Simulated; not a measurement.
Coupled-cluster diagnostics for OsO3(NH) (OsNO3H).

Geometry of the singlet (PBE0-D4/def2-SVP):

```xyz
6

Os   -0.1173   -0.1010    0.4250
O    -1.6333   -0.8743    0.4238
O     1.0414   -1.1349    1.1216
O    -0.2178    1.3300    1.3408
N     0.3406    0.2727   -1.1783
H     0.5864    0.5075   -2.1328
```

In the def2 sets Os takes a core potential; there is no spin–orbit coupling. Correlated methods freeze 4 core orbitals; core or outer-core shells of Os are correlated, in sets that lack core-valence functions.

Problem. Estimate the CCSD(T) correlation energy, the shares of MP2 and (T), T1 and the reference's ⟨S²⟩ for: charge 0, singlet, own geometry in def2-TZVPP; and the rough time on 4 threads of Arm Neoverse V1 on a shared host.

Solution. 
```tsv
state	basis	correlation (eV)	MP2 share (%)	(T) share (%)	T1	⟨S²⟩ (pure)	wall time	remarks
charge 0, singlet, own geometry	def2-TZVPP	-44.931	104.3	7.2	0.025	0.00 (0.00)	2.3 min	restricted SCF unstable
```
Customary marks for T1 are 0.02 (closed shells), 0.045 (open shells) and about 0.05 (3d metals). T1 exceeds 0.02 in 1 of 1 rows and 0.045 in 0; the higher it lies, the less the single-reference result can be trusted.
